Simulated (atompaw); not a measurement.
## cobalt (Co) PAW (atompaw): all-electron and pseudo phase curves

atompaw 4.2.0.5 input, output lines left out:

```
Co 27
GGA-PBESOL scalarrelativistic loggrid 1500 logderivrange -7 5 301
4 4 3 0 0 0
4 1 0
3 2 7
0 0 0
c
c
c
v
c
v
v
v
2
2.50 2.20 1.80 1.60
y
1.75
n
n
y
2
n
custom rrkj vanderbiltortho gaussian
bessel
2.50
2.50
1.00
1.25
1.55
1.55
```

The phase is arctan(r·u′/u) with u = r·R(r), unwrapped; energies in Ry, scanned from -7 to 5 Ry. A pole is an energy at which the radial function vanishes at the test radius. The pseudo phase is shifted by a multiple of π to meet the all-electron one at the reference energy, and phase errors are pseudo minus all-electron; the curves can meet again beyond the range given. Levels narrower than the energy grid can be missing from the lists of poles.

| channel | radius (bohr) | reference energy (Ry) | poles, all-electron | poles, pseudo | unbroken range about the reference energy with phases within 0.05 rad | phase error 1 Ry above the reference energy (rad) |
| --- | --- | --- | --- | --- | --- | --- |
| s | 2.51 | -0.40 | 1.54 | 1.54 | below 4.3 | -0.000 |
| p | 2.51 | -0.09 | -4.82, 2.59 | -4.82, 2.60 | the whole range | +0.000 |
| d | 2.51 | -0.60 | -0.48, 4.41 | -0.48, 4.43 | the whole range | +0.000 |

Phases in the s channel:

```csv
E (Ry),all-electron,pseudo
-7.00,1.412,1.410
-6.52,1.404,1.403
-6.04,1.396,1.395
-5.56,1.387,1.386
-5.08,1.376,1.376
-4.60,1.364,1.363
-4.12,1.348,1.348
-3.64,1.329,1.329
-3.16,1.304,1.304
-2.68,1.270,1.269
-2.20,1.219,1.218
-1.72,1.135,1.135
-1.24,0.969,0.969
-0.76,0.527,0.527
-0.28,-0.548,-0.548
0.20,-1.183,-1.183
0.68,-1.405,-1.406
1.16,-1.514,-1.514
1.64,-1.583,-1.583
2.12,-1.636,-1.636
2.60,-1.684,-1.685
3.08,-1.736,-1.738
3.56,-1.800,-1.806
4.04,-1.894,-1.916
4.52,-2.063,-2.164
5.00,-2.467,-3.073
```

Time and hardware: the atompaw run behind this took 12 s of wall time on one thread (processor not recorded).
